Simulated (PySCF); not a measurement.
Members of one series of related molecules.

All values: PBE0/pcSseg-1 (PySCF) at GFN2-xTB geometries, gas phase, one conformer each.

Problem. Rank by LUMO energy, lowest first.
A. `[SiH3]N1C[SiH2]N([SiH2]Cl)[SiH2]1`
B. `Cl[SiH2]N([SiH3])CCN[SiH3]`
C. `Cl[SiH2]N1[SiH2]CN[SiH2][SiH2]1`
D. `[SiH3]NC[SiH2]N([SiH3])[SiH3]`

Solution. C (-0.88 eV), D (-0.32 eV), A (-0.15 eV), B (0.19 eV).

Problem. Rank by the highest IAO charge on any atom, lowest value first.
A. `Cl[SiH2]N1[SiH2]CN[SiH2][SiH2]1`
B. `[SiH3]N[SiH2][SiH2]N([SiH3])[SiH2]Cl`
C. `[SiH3]N1C[SiH2]N([SiH2]Cl)[SiH2]1`
D. `F[SiH2]N([SiH3])[SiH2]CN[SiH3]`
E. `[SiH3]N1[SiH2]CN[SiH2][Si@H]1Cl`
F. `[SiH3]NC[SiH2]N([SiH3])[SiH3]`

Solution. F (+0.853 e), E (+0.883 e), A (+0.906 e), B (+0.926 e), C (+1.010 e), D (+1.192 e).

All values together:

```
                              SMILES       formula  μ (D)  HOMO (eV)  LUMO (eV)  lowest IAO charge (e)  highest IAO charge (e)  lowest Hirshfeld charge (e)  highest Hirshfeld charge (e)
      F[SiH2]N([SiH3])[SiH2]CN[SiH3]    CH13FN2Si4   1.32      -6.65      -0.12             -1.059 (N)             +1.192 (Si)                   -0.348 (N)                   +0.446 (Si)
     [SiH3]N1[SiH2]CN[SiH2][Si@H]1Cl   CH11ClN2Si4   2.65      -6.82      -0.82             -1.027 (N)             +0.883 (Si)                   -0.349 (N)                   +0.361 (Si)
       [SiH3]NC[SiH2]N([SiH3])[SiH3]     CH14N2Si4   0.76      -6.49      -0.32             -1.029 (N)             +0.853 (Si)                   -0.343 (N)                   +0.360 (Si)
[SiH3]N[SiH2][SiH2]N([SiH3])[SiH2]Cl    ClH13N2Si5   1.91      -7.20      -0.98             -1.048 (N)             +0.926 (Si)                   -0.354 (N)                   +0.364 (Si)
   [SiH3]N1C[SiH2]N([SiH2]Cl)[SiH2]1   CH11ClN2Si4   1.44      -7.05      -0.15             -1.055 (N)             +1.010 (Si)                   -0.354 (N)                   +0.391 (Si)
     Cl[SiH2]N1[SiH2]CN[SiH2][SiH2]1   CH11ClN2Si4   2.42      -6.78      -0.88             -1.027 (N)             +0.906 (Si)                   -0.349 (N)                   +0.364 (Si)
          [SiH3]NCCN([SiH3])[SiH2]Cl  C2H13ClN2Si3   1.85      -6.66       0.19             -0.793 (N)             +0.928 (Si)                   -0.266 (N)                   +0.367 (Si)
```

Conformers: `[F:1][SiH2:2][N:3]([SiH3:4])[SiH2:5][CH2:6][NH:7][SiH3:8]` with F1–Si2–N3–Si4 179°, Si2–N3–Si5–C6 -64°, N3–Si5–C6–N7 -46°, Si5–C6–N7–Si8 -160°; `[SiH3:1][N:2]1[SiH2:3][CH2:4][NH:5][SiH2:6][Si@H:7]1[Cl:8]` with Si1–N2–Si3–C4 -144°, N2–Si3–C4–N5 -61°, Si3–C4–N5–Si6 60°, C4–N5–Si6–Si7 -35°; `[SiH3:1][NH:2][CH2:3][SiH2:4][N:5]([SiH3:6])[SiH3:7]` with Si1–N2–C3–Si4 -85°, N2–C3–Si4–N5 -33°, C3–Si4–N5–Si6 101°; `[SiH3:1][NH:2][SiH2:3][SiH2:4][N:5]([SiH3:6])[SiH2:7][Cl:8]` with Si1–N2–Si3–Si4 46°, N2–Si3–Si4–N5 177°, Si3–Si4–N5–Si6 -80°, Si4–N5–Si7–Cl8 -156°; `[SiH3:1][N:2]1[CH2:3][SiH2:4][N:5]([SiH2:6][Cl:7])[SiH2:8]1` with Si4–N5–Si6–Cl7 -4°; `[Cl:1][SiH2:2][N:3]1[SiH2:4][CH2:5][NH:6][SiH2:7][SiH2:8]1` with Cl1–Si2–N3–Si4 64°, Si2–N3–Si4–C5 151°, N3–Si4–C5–N6 59°, Si4–C5–N6–Si7 -60°, C5–N6–Si7–Si8 40°; `[SiH3:1][NH:2][CH2:3][CH2:4][N:5]([SiH3:6])[SiH2:7][Cl:8]` with Si1–N2–C3–C4 -82°, N2–C3–C4–N5 173°, C3–C4–N5–Si6 76°, C4–N5–Si7–Cl8 176°.

Timing: 7 timed runs behind this (PBE0/pcSseg-1 NMR shielding; inputs of 19 to 21 atoms) took 49 to 89 s of wall time each (median 56 s), on one thread of Arm Neoverse V1. The hosts were shared with other jobs.
